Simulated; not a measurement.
The multiplicity was assumed; other spin states weren't computed. def2 core potentials replace the inner electrons of Rh. The geometry has D4h symmetry (within 0.05 Å) and had no frequency check at the DFT level, so a distortion to lower symmetry isn't ruled out.

B3LYP has the VWN-RPA correlation part, as in Gaussian. 

## Rh2(HCO2)4 (charge 0, multiplicity 1)

All values below come from B3LYP-D3(BJ)/def2-TZVP // r2SCAN-D4/def2-SVP.

The HOMO comes out as -6.55 eV and the dipole moment is 0.000 e·Å. The LUMO comes out as -3.53 eV and the HOMO–LUMO gap is 3.03 eV. The vertical ionisation energy (Delta-SCF) comes out as 8.39 eV and the total energy is -978.4093 Ha.

```xyz
18

Rh     0.0007    -0.0019     1.1843
Rh    -0.0007     0.0020    -1.1842
O      2.0345    -0.0039     1.1313
O      2.0332    -0.0002    -1.1335
C      2.5947    -0.0025    -0.0014
H      3.7032    -0.0035    -0.0021
O      0.0026     2.0320     1.1357
O      0.0014     2.0357    -1.1290
C      0.0025     2.5947     0.0043
H      0.0035     3.7032     0.0061
O     -2.0332     0.0001     1.1335
O     -2.0345     0.0039    -1.1312
C     -2.5947     0.0025     0.0015
H     -3.7032     0.0035     0.0021
O     -0.0014    -2.0357     1.1290
O     -0.0026    -2.0320    -1.1357
C     -0.0026    -2.5947    -0.0043
H     -0.0035    -3.7031    -0.0061
```
